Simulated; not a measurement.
Isolated molecules relaxed with PBE0-D4/def2-TZVP; ΔE leaves out vibrations. CBS: MP2 limit from def2 TZ/QZ plus the TZ coupled-cluster correction, frozen cores. DFT in def2-TZVPP. B3LYP here is the variant with VWN-RPA as its local correlation; programs differ in this. One conformer a species, not always the lowest.

Consider the cleavage of the Si–Si bond: `B[SiH2][SiH](C)N` + ethanol → `B[SiH2]OCC` + `C[SiH2]N`.

`B[SiH2][SiH](C)N`:

```xyz
15

B     1.937    0.306   -1.357
Si    0.573    1.556   -0.659
Si   -0.811    0.129    0.655
C    -1.402   -1.304   -0.386
N    -0.056   -0.470    2.088
H     2.887   -0.003   -0.697
H     1.774   -0.277   -2.390
H    -0.273    2.202   -1.705
H     1.100    2.610    0.255
H    -1.958    0.962    1.119
H    -1.872   -0.947   -1.306
H    -0.568   -1.951   -0.670
H    -2.128   -1.905    0.167
H     0.041    0.153    2.875
H     0.757   -1.061    2.012
```

`CCO`:

Cartesian coordinates in Å:
```
C 0.656 -0.378 -0.510
C -0.370 0.556 0.093
O -1.352 -0.123 0.851
H 1.368 0.175 -1.128
H 0.171 -1.133 -1.132
H 1.226 -0.893 0.269
H -0.919 1.076 -0.695
H 0.128 1.325 0.700
H -0.908 -0.606 1.553
```

`B[SiH2]OCC`:

```xyz
14

B    -1.112   -0.011   -2.415
Si    0.146    1.084   -1.301
O     0.133    0.773    0.319
C     0.454   -0.500    0.841
C     0.211   -0.508    2.329
H    -1.734   -0.949   -2.008
H    -1.246    0.267   -3.572
H    -0.163    2.533   -1.427
H     1.516    0.845   -1.864
H     1.506   -0.735    0.627
H    -0.158   -1.274    0.354
H     0.824    0.251    2.819
H     0.462   -1.483    2.752
H    -0.838   -0.295    2.547
```

`C[SiH2]N`:

```xyz
10

C     0.289    0.017   -1.369
Si    0.294    0.428    0.457
N    -0.748   -0.508    1.455
H     0.982    0.667   -1.911
H    -0.706    0.152   -1.801
H     0.594   -1.018   -1.541
H    -0.114    1.851    0.618
H     1.677    0.238    0.977
H    -1.745   -0.365    1.435
H    -0.523   -1.463    1.681
```

Problem. Is it downhill or uphill in electronic energy at CCSD(T)/CBS, and by how much? (Best estimate.)

Solution. The calculation gave: Downhill: ΔE = -79.2 kJ/mol.

Problem. What do these levels give: PBE-D4, r2SCAN-D4, B3LYP-D4, ωB97M-V, B2PLYP, B3LYP, HF/def2-TZVPP, MP2/def2-TZVPP, SCS-MP2/def2-TZVPP, CCSD(T)/def2-TZVPP, MP2/CBS(def2), CCSD/CBS(def2)? (Best estimate.)

Solution. The calculation gave: PBE-D4 -48.3, r2SCAN-D4 -67.8, B3LYP-D4 -77.4, ωB97M-V -82.7, B2PLYP -85.7, B3LYP -82.5, HF/def2-TZVPP -113.1, MP2/def2-TZVPP -85.8, SCS-MP2/def2-TZVPP -92.7, CCSD(T)/def2-TZVPP -79.3, MP2/CBS(def2) -85.7, CCSD/CBS(def2) -84.6 kJ/mol.

Largest T1 diagnostic among the species: 0.014.

From PBE to PBE0 (25 % exact exchange), in def2-TZVPP and without D4, ΔE moves by −10.3 kJ/mol. The D4 term adds +5.0 kJ/mol with B3LYP and +3.0 kJ/mol with PBE0; it sums over pairs of atoms, weighted by their polarisabilities, and B3LYP, whose exchange is more repulsive, gets the larger term. In def2-TZVPP, CCSD(T) changes the Hartree–Fock value by +33.7 kJ/mol (the triples alone add +5.4 kJ/mol) and MP2 changes it by +27.2 kJ/mol.

Wall times of runs on species here (9 to 15 atoms): PBE-D4/def2-TZVPP single point (4 runs), 1.4 to 3.4 s each; B3LYP-D4/def2-TZVPP single point (4 runs), 2.5 to 6 s each; r2SCAN-D4/def2-TZVPP single point (4 runs), 2.2 to 6 s each; B97M-V/def2-TZVPP single point (3 runs), 5.5 to 12 s each; PBE0-D4/def2-TZVP relaxation (4 runs), 14 to 59 s each; CCSD(T)/def2-TZVPP single point (4 runs), 30 s to 5.1 min each. They ran on 2 to 4 threads of AMD EPYC 9R45 (where recorded). Some hosts were shared with other jobs. The program was a development build.
